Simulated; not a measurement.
One start relaxed at several levels (unnamed code in def2-TZVP with def2 ECPs; PBE unrestricted, r2SCAN unrestricted, B3LYP (VWN5) unrestricted, PBE0 unrestricted): ZrI4, multiplicity 1.

```xyz
5

Zr     0.0308     0.0094     0.0151
I      2.1891    -0.6518    -1.6074
I      0.8767     0.3961     2.6074
I     -1.2682     2.3413    -0.9372
I     -1.8284    -2.0951    -0.0780
```
Charge 0, spin multiplicity 1.

Bonds are judged by distance (1.2 times the sum of covalent radii, 1.32 for bridging hydrogen, 1.5 where pieces are held stiffly; atoms across a flat four-ring of two O, N, S or halogen bridges, and doubly bridged s-block atoms, are not joined).

```csv
level,first stationary point,lowering from it (kcal/mol),final structure,point group,I–Zr bonds (Å),lowest mode (cm⁻¹),"rough cost (core-s, shared machine)"
PBE,minimum,0.0,"same bonds, tetrahedral",Td,2.694 to 2.695,42,400
r2SCAN,minimum,0.0,"same bonds, tetrahedral",Td,2.686,44,700
B3LYP (VWN5),minimum,0.0,"same bonds, tetrahedral",Td,2.704,44,1000
PBE0,minimum,0.0,"same bonds, tetrahedral",Td,2.678,43,1000
```

No other multiplicity that converged ends lower. At the end point <S²> = 0.00. Spin–orbit coupling is left out, which matters for heavy atoms.
